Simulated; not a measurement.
Reaction (formal exchange of groups at the Si–Se bond): `B[SiH](F)[SeH]` + `COC=O` → `B[SiH](F)OC` + `O=C[SeH]`

Computed with an electronic-structure code on PBE0-D4/def2-TZVP structures; ΔE is electronic, products minus reactants. CCSD(T)/CBS is the MP2 limit (def2-TZVPP, def2-QZVPP) plus CCSD(T) − MP2 in def2-TZVPP, frozen cores. DFT in def2-TZVPP. For Se outer-core shells are correlated without core-valence functions, which leaves a few kJ/mol of doubt a bond. Scalar relativity is left out up to krypton. Each species was taken in one conformer, which may not be the lowest. Close contacts that the SMILES don't draw, and that count in the energies: Se···B 2.25 Å in `B[SiH](F)[SeH]`.

`B[SiH](F)[SeH]`:

Z-matrix (Å, degrees):
```
B
Se 1 2.248
Si 1 1.929 2 69.6
H 1 1.198 2 103.2 3 110.2
H 1 1.192 2 109.2 3 -119.2
H 2 1.470 1 95.0 3 85.4
F 3 1.597 1 125.1 2 -94.7
H 3 1.480 1 127.9 2 90.8
```

`COC=O`:

Z-matrix (Å, degrees):
```
C
O 1 1.427
H 1 1.091 2 110.5
H 1 1.087 2 105.9 3 119.7
H 1 1.091 2 110.5 3 -120.5
C 2 1.330 1 115.2 3 60.3
O 6 1.196 2 125.8 1 0.0
H 6 1.100 2 109.2 1 180.0
```

`B[SiH](F)OC`:

Z-matrix (Å, degrees):
```
Si
F 1 1.606
O 1 1.631 2 111.3
B 1 2.010 2 109.5 3 115.1
H 1 1.489 2 104.4 3 -117.2
C 3 1.411 1 126.0 2 -77.6
H 4 1.195 1 122.6 2 130.0
H 4 1.195 1 119.7 2 -51.4
H 6 1.091 3 108.6 1 -150.4
H 6 1.096 3 111.6 1 -30.6
H 6 1.093 3 110.3 1 90.5
```

`O=C[SeH]`:

```xyz
5

O    -0.672   -0.589    1.538
C    -0.160   -0.398    0.482
Se   -0.126    1.331   -0.370
H     0.344   -1.182   -0.111
H     0.614    0.838   -1.539
```

```json
{"level": "PBE0-D4", "ΔE (eV)": "0.56"}
{"level": "r2SCAN", "ΔE (eV)": "0.48"}
{"level": "HF/def2-TZVPP", "ΔE (eV)": "-0.24"}
{"level": "HF/def2-QZVPP", "ΔE (eV)": "-0.26"}
```

Question: What does CCSD(T)/CBS give? (An estimate is asked.)

Answer: Computed: +0.29 eV. The listed levels differ from it by 0.27, 0.19, -0.53, -0.55 eV.

Largest T1 diagnostic among the species: 0.015.

In def2-TZVPP, CCSD(T) changes the Hartree–Fock value by +0.54 eV (the triples alone add +0.10 eV) and MP2 changes it by +0.61 eV. The D4 term adds +0.04 eV with B3LYP and +0.02 eV with PBE0; it sums over pairs of atoms, weighted by their polarisabilities, and B3LYP, whose exchange is more repulsive, gets the larger term. From PBE to PBE0 (25 % exact exchange), in def2-TZVPP and without D4, ΔE moves by −0.06 eV.

B3LYP here is the variant with VWN-RPA as its local correlation; programs differ in this.

CCSD(T)/CBS has its own doubt, a few kJ/mol and more with outer-core shells, so smaller differences from it don't rank the levels.

Wall times of runs on species here (5 to 11 atoms): PBE0-D4/def2-TZVPP single point (4 runs), 1.7 to 2.9 s each; MP2/def2-QZVPP single point (4 runs), 12 to 18 s each; PBE0-D4/def2-TZVP relaxation (4 runs), 13 to 49 s each; CCSD(T)/def2-TZVPP single point (4 runs), 36 s to 1.9 min each; PBE0-D4/def2-TZVP vibrational analysis (3 runs), 68 s to 2 min each. They ran on 2 to 4 threads of Arm Neoverse N1 or Arm Neoverse V1 (where recorded). Some hosts were shared with other jobs. The program was a development build.
